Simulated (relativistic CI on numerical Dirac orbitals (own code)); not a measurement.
# Line list: Electric-dipole lines, Fl¹²⁺

Computed by Dirac-Coulomb-Breit CI, orbitals from a KLI potential per configuration, a model potential for QED, unscaled Slater integrals (own radial code, finite nucleus).

Configurations in the expansion (outside the closed core [Xe] 4f14 5d10): 5f14.6s2.6p6.6d2, 5f14.6s2.6p6.6d.7s, 5f14.6s2.6p6.7s2, 5f14.6s2.6p6.6d.6f, 5f14.6s2.6p5.6d3, 5f14.6s2.6p6.6d.7p, 5f14.6s2.6p6.7s.7p, 5f14.6s2.6p6.6f2, 5f14.6s2.6p6.6f.7s, 5f14.6s2.6p6.6d.6g, 5f14.6s2.6p6.5g2, 5f14.6s2.6p6.5g.7s, 5f14.6s2.6p6.7p2, 5f14.6s2.6p6.6d.5g, 5f14.6s2.6p6.6d.7d, 5f14.6s2.6p6.6f.7p, 5f14.6s2.6p5.6d2.6f, 5f14.6s2.6p6.6d.8s, 5f14.6s2.6p6.5g.7p, 5f14.6s.6p6.6d3, 5f14.6s2.6p6.6g.7s, 5f14.6s2.6p6.6g2, 5f13.6s2.6p6.6d3, 5f14.6s2.6p5.6d2.7s, 5f14.6s2.6p6.6d.8p, 5f14.6s2.6p6.5g.6f, 5f13.6s2.6p6.6d2.5g, 5f14.6s2.6p6.6d.7f, 5f14.6s2.6p5.6d2.6g, 5f14.6s2.6p6.6g.7p. Double excitations out of closed p, d and f shells are left out; levels of such configurations are missing from the list, as are those of other unlisted configurations, and high levels can miss mixing partners. These lack a partner that the ground configuration has and come out too high: 5f14.6s2.6p5.6d2.6f, 5f14.6s2.6p5.6d2.7s, 5f13.6s2.6p6.6d2.5g, 5f14.6s2.6p5.6d2.6g.

```
λ vac (Å)                          Lower                            Upper   A (s⁻¹)  E lower (cm⁻¹)  E upper (cm⁻¹)
   114.39      5f14.6s2.6p6.6d2 1G_4 [5]   5f14.6s2.6p6.6d.7f 3H°_5 [385]  1.58e+11           61673          935844
   116.15      5f14.6s2.6p6.6d2 1G_4 [5]     5f13.6s2.6p6.6d3 1G°_4 [365]  1.56e+11           61673          922627
   116.34      5f14.6s2.6p6.6d2 3F_2 [1]     5f13.6s2.6p6.6d3 3G°_3 [262]  3.64e+11               0          859516
   116.40      5f14.6s2.6p6.6d2 3F_3 [3]     5f13.6s2.6p6.6d3 3G°_4 [339]  2.01e+11           46884          905967
   116.93      5f14.6s2.6p6.6d2 1G_4 [5]     5f13.6s2.6p6.6d3 1H°_5 [353]  1.48e+11           61673          916892
   141.99      5f14.6s2.6p6.6d2 1G_4 [5]  5f14.6s2.6p5.6d2.7s 1G°_4 [196]  1.20e+11           61673          765941
   143.56      5f14.6s2.6p6.6d2 3F_4 [7]  5f14.6s2.6p5.6d2.7s 3F°_4 [214]  1.20e+11          103520          800086
   144.79      5f14.6s2.6p6.6d2 1G_4 [5]  5f14.6s2.6p5.6d2.7s 3G°_5 [183]  9.74e+10           61673          752312
   144.81      5f14.6s2.6p6.6d2 3F_2 [1]  5f14.6s2.6p5.6d2.7s 3G°_3 [133]  2.40e+11               0          690563
   145.52      5f14.6s2.6p6.6d2 3F_3 [3]  5f14.6s2.6p5.6d2.7s 3G°_4 [162]  1.91e+11           46884          734097
   145.59      5f14.6s2.6p6.6d2 3F_4 [7]  5f14.6s2.6p5.6d2.7s 3G°_5 [208]  1.89e+11          103520          790403
   146.22      5f14.6s2.6p6.6d2 1G_4 [5]  5f14.6s2.6p5.6d2.7s 3H°_5 [175]  1.19e+11           61673          745555
   146.31      5f14.6s2.6p6.6d2 3F_2 [1]  5f14.6s2.6p5.6d2.7s 3F°_2 [129]  1.67e+11               0          683469
   146.36      5f14.6s2.6p6.6d2 3F_2 [1]  5f14.6s2.6p5.6d2.7s 3D°_1 [128]  1.98e+11               0          683231
   161.35   5f14.6s2.6p6.6d.7s 3D_1 [10]  5f14.6s2.6p5.6d2.7s 3F°_2 [255]  3.88e+11          224711          844484
   164.55   5f14.6s2.6p6.6d.7s 3D_2 [11]  5f14.6s2.6p5.6d2.7s 3F°_3 [243]  4.56e+11          229270          836982
   166.62      5f14.6s2.6p6.6d2 3F_3 [3]     5f14.6s2.6p5.6d3 3F°_3 [111]  2.04e+11           46884          647068
   166.82      5f14.6s2.6p6.6d2 3F_2 [1]      5f14.6s2.6p5.6d3 3G°_3 [91]  4.07e+11               0          599436
   167.46      5f14.6s2.6p6.6d2 3F_3 [3]     5f14.6s2.6p5.6d3 3G°_4 [109]  1.59e+11           46884          644042
   168.35   5f14.6s2.6p6.6d.7s 3D_1 [10]   5f14.6s2.6p6.6d.8p 3F°_2 [221]  2.80e+11          224711          818730
   168.80      5f14.6s2.6p6.6d2 3P_0 [2]   5f14.6s2.6p6.6d.6f 3D°_1 [100]  2.42e+11           24441          616861
   168.84      5f14.6s2.6p6.6d2 3P_2 [4]     5f14.6s2.6p5.6d3 3D°_2 [113]  2.47e+11           58248          650525
   169.83      5f14.6s2.6p6.6d2 3P_2 [4]     5f14.6s2.6p5.6d3 3F°_3 [111]  1.90e+11           58248          647068
   169.92   5f14.6s2.6p6.6d.7s 3D_3 [12]  5f14.6s2.6p5.6d2.7s 3D°_3 [265]  3.51e+11          275477          863997
   170.77   5f14.6s2.6p6.6d.7s 1D_2 [13]  5f14.6s2.6p5.6d2.7s 1D°_2 [268]  2.58e+11          286293          871861
   170.79   5f14.6s2.6p6.6d.7s 1D_2 [13]  5f14.6s2.6p5.6d2.7s 1P°_1 [267]  3.74e+11          286293          871809
   170.80      5f14.6s2.6p6.6d2 3F_2 [1]      5f14.6s2.6p5.6d3 3F°_2 [82]  1.53e+11               0          585468
   171.71      5f14.6s2.6p6.6d2 1G_4 [5]     5f14.6s2.6p5.6d3 3G°_4 [109]  2.02e+11           61673          644042
   172.38   5f14.6s2.6p6.6d.7s 3D_3 [12]  5f14.6s2.6p5.6d2.7s 3P°_2 [260]  2.15e+11          275477          855592
   172.75      5f14.6s2.6p6.6d2 1G_4 [5]     5f14.6s2.6p5.6d3 3D°_3 [107]  2.13e+11           61673          640532
   172.78      5f14.6s2.6p6.6d2 3F_4 [7]     5f14.6s2.6p5.6d3 3D°_3 [127]  1.89e+11          103520          682292
   172.79      5f14.6s2.6p6.6d2 1G_4 [5]   5f14.6s2.6p6.6d.6f 3G°_5 [106]  3.32e+11           61673          640400
   173.05      5f14.6s2.6p6.6d2 3F_2 [1]      5f14.6s2.6p5.6d3 3F°_2 [79]  1.29e+11               0          577853
   174.77      5f14.6s2.6p6.6d2 3F_4 [7]     5f14.6s2.6p5.6d3 1G°_4 [122]  2.71e+11          103520          675700
   175.23   5f14.6s2.6p6.6d.7s 3D_2 [11]  5f14.6s2.6p5.6d2.7s 3D°_2 [213]  3.00e+11          229270          799958
   175.94   5f14.6s2.6p6.6d.7s 3D_3 [12]  5f14.6s2.6p5.6d2.7s 3F°_4 [253]  3.86e+11          275477          843844
   176.51   5f14.6s2.6p6.6d.7s 1D_2 [13]  5f14.6s2.6p5.6d2.7s 1F°_3 [258]  2.78e+11          286293          852841
   177.00      5f14.6s2.6p6.6d2 3F_3 [3]      5f14.6s2.6p5.6d3 3F°_4 [97]  1.36e+11           46884          611870
   177.35      5f14.6s2.6p6.6d2 3P_2 [8]     5f14.6s2.6p5.6d3 3D°_3 [121]  1.08e+11          111047          674891
   177.81      5f14.6s2.6p6.6d2 3F_2 [1]      5f14.6s2.6p5.6d3 3D°_1 [65]  1.43e+11               0          562410
   179.39      5f14.6s2.6p6.6d2 3P_2 [8]     5f14.6s2.6p5.6d3 3P°_2 [118]  2.16e+11          111047          668500
   184.96      5f14.6s2.6p6.6d2 3F_4 [7]   5f14.6s2.6p6.6d.6f 1H°_5 [110]  2.31e+11          103520          644179
   191.54  5f14.6s2.6p6.6d.7p 3F°_3 [17]    5f14.6s2.6p6.6f.7p 3G_4 [375]  1.37e+11          410774          932862
   294.36  5f14.6s2.6p6.6d.7p 3F°_3 [17]    5f14.6s2.6p6.6d.7d 1G_4 [181]  4.55e+10          410774          750492
   295.72  5f14.6s2.6p6.6d.7p 3F°_2 [14]    5f14.6s2.6p6.6d.7d 3G_3 [134]  5.31e+10          352454          690612
```

Terms are leading LS components. Brackets give the number of a level in order of energy, since labels repeat. The list gives strong lines, with weight on those to low levels, without lines whose two gauges differ by over a factor of 2.5, among the lowest 400 of 2808 levels, so that lines to higher ones, which can be the strongest, are missing. Levels whose partners in the same complex of configurations lie outside the list can be far off, and so can their lines. Rates are taken at the computed energies, electric ones in the length gauge.

At this charge energies of transitions that change n are usually good to better than 1 %, and those within a shell (Δn = 0) to a few per cent. Terms inside the open d or f shell come out 10 to 20 % too wide with unscaled integrals. Levels and lines within the n = 5 or 6 shells can be off by up to 10 % or somewhat more, and those that change n by about 2 %, since core polarisation is missing.

LS names give the leading component of a level, which can be under half, so a name can repeat, a term be missing and a line seem to break the LS rules.

The run behind this took 5.9 s of wall time on one thread of Arm Neoverse V2. The host was shared with other jobs.
